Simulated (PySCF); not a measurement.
Compound: C₈H₆N₂.
Numbering: `[N:1]#[C:2][C@@:3]12[CH2:4][CH:5]=[CH:6][C@:7]1([C:8]#[N:9])[CH2:10]2` (hydrogens: H11, H12 on C4; H13 on C5; H14 on C6; H15, H16 on C10)

The same species was optimised twice, with GFN2-xTB and with PBE0-D3(BJ)/def2-SVP (PySCF), and the same property calculations (PySCF, gas phase) were run on both structures.

```
   coordinate  GFN2-xTB  PBE0-D3(BJ)/def2-SVP  change
    C7–C8 (Å)     1.418                 1.438  +0.020
    C2–C3 (Å)     1.417                 1.437  +0.020
    N1≡C2 (Å)     1.145                 1.158  +0.013
    C8≡N9 (Å)     1.144                 1.158  +0.014
    C5=C6 (Å)     1.326                 1.336  +0.010
    C6–C7 (Å)     1.488                 1.495  +0.007
    C3–C4 (Å)     1.523                 1.527  +0.004
    C3–C7 (Å)     1.543                 1.546  +0.003
   C7–C10 (Å)     1.511                 1.510  -0.001
   C3–C10 (Å)     1.501                 1.502  +0.001
    C4–C5 (Å)     1.502                 1.502   0.000
C4–C3–C10 (°)     116.9                 118.3    +1.4
C2–C3–C10 (°)     119.5                 118.6    -0.9
 C2–C3–C7 (°)     121.6                 120.9    -0.7
 C3–C7–C8 (°)     123.2                 122.6    -0.6
C8–C7–C10 (°)     119.7                 120.1    +0.4
 C7–C8–N9 (°)     179.0                 178.7    -0.3
 N1–C2–C3 (°)     179.0                 178.7    -0.3
 C4–C5–C6 (°)     113.2                 112.9    -0.3
```

Rotational constants: A = 1697, B = 1614, C = 995.8 MHz (GFN2-xTB) against A = 1691, B = 1582, C = 984.3 MHz (PBE0-D3(BJ)/def2-SVP).

On the GFN2-xTB structure: lowest singlet, TDDFT (eV) 6.40 [CAM-B3LYP/def2-SVPD]; lowest triplet, Tamm–Dancoff (eV) 4.20 [CAM-B3LYP/def2-SVPD]; isotropic polarisability (au) 90.7 [CAM-B3LYP/def2-SVPD]; HOMO (eV) -9.32 [CAM-B3LYP/def2-SVPD]; LUMO (eV) 0.14 [CAM-B3LYP/def2-SVPD]; dipole (D) 6.74 [CAM-B3LYP/def2-SVPD]; HOMO (eV) -8.01 [PBE0/pcSseg-1]; LUMO (eV) -0.94 [PBE0/pcSseg-1]; dipole (D) 6.62 [PBE0/pcSseg-1]; GIAO shielding of N1 (ppm) -38.3 [PBE0/pcSseg-1]; GIAO shielding of C2 (ppm) 63.9 [PBE0/pcSseg-1]; GIAO shielding of C3 (ppm) 162.0 [PBE0/pcSseg-1]; GIAO shielding of C4 (ppm) 142.3 [PBE0/pcSseg-1]; GIAO shielding of C5 (ppm) 46.7 [PBE0/pcSseg-1]; GIAO shielding of C6 (ppm) 46.7 [PBE0/pcSseg-1]; GIAO shielding of C7 (ppm) 153.2 [PBE0/pcSseg-1]; GIAO shielding of C8 (ppm) 65.4 [PBE0/pcSseg-1].

Task: What do these properties become on the PBE0-D3(BJ)/def2-SVP structure?

Result: 
```csv
property,level,on GFN2-xTB,on PBE0-D3(BJ)/def2-SVP,change
"lowest singlet, TDDFT (eV)",CAM-B3LYP/def2-SVPD,6.40,6.38,-0.02
"lowest triplet, Tamm–Dancoff (eV)",CAM-B3LYP/def2-SVPD,4.20,4.12,-0.08
isotropic polarisability (au),CAM-B3LYP/def2-SVPD,90.7,92.1,+1.4
HOMO (eV),CAM-B3LYP/def2-SVPD,-9.32,-9.33,-0.01
LUMO (eV),CAM-B3LYP/def2-SVPD,0.14,0.10,-0.04
dipole (D),CAM-B3LYP/def2-SVPD,6.74,6.81,+0.07
"energy, GFN2-xTB geometry as zero (kcal/mol)",CAM-B3LYP/def2-SVPD,0.0,-1.1,-1.1
HOMO (eV),PBE0/pcSseg-1,-8.01,-8.02,-0.01
LUMO (eV),PBE0/pcSseg-1,-0.94,-0.98,-0.04
dipole (D),PBE0/pcSseg-1,6.62,6.70,+0.08
"energy, GFN2-xTB geometry as zero (kcal/mol)",PBE0/pcSseg-1,0.0,-0.7,-0.7
GIAO shielding of N1 (ppm),PBE0/pcSseg-1,-38.3,-43.9,-5.6
GIAO shielding of C2 (ppm),PBE0/pcSseg-1,63.9,61.1,-2.8
GIAO shielding of C3 (ppm),PBE0/pcSseg-1,162.0,160.2,-1.8
GIAO shielding of C4 (ppm),PBE0/pcSseg-1,142.3,141.9,-0.4
GIAO shielding of C5 (ppm),PBE0/pcSseg-1,46.7,44.9,-1.8
GIAO shielding of C6 (ppm),PBE0/pcSseg-1,46.7,43.2,-3.5
GIAO shielding of C7 (ppm),PBE0/pcSseg-1,153.2,151.5,-1.7
GIAO shielding of C8 (ppm),PBE0/pcSseg-1,65.4,62.8,-2.6
```

The heavy atoms differ by 0.023 Å rms after alignment. Among bonds between heavy atoms C2–C3 and C7–C8 change most and about equally (+0.020 Å). Changes are differences of the printed values. Neither structure is proved a minimum here.

Wall times with 16 atoms in the input: PBE0/pcSseg-1 NMR shielding (2 runs), 25 to 43 s each; PBE0-D3(BJ)/def2-SVP geometry optimisation, 54 s; TDDFT CAM-B3LYP/def2-SVPD (2 runs), 70 s to 2.6 min each. They ran on one thread (processor not recorded). The times give a sense of scale, and aren't a controlled comparison.
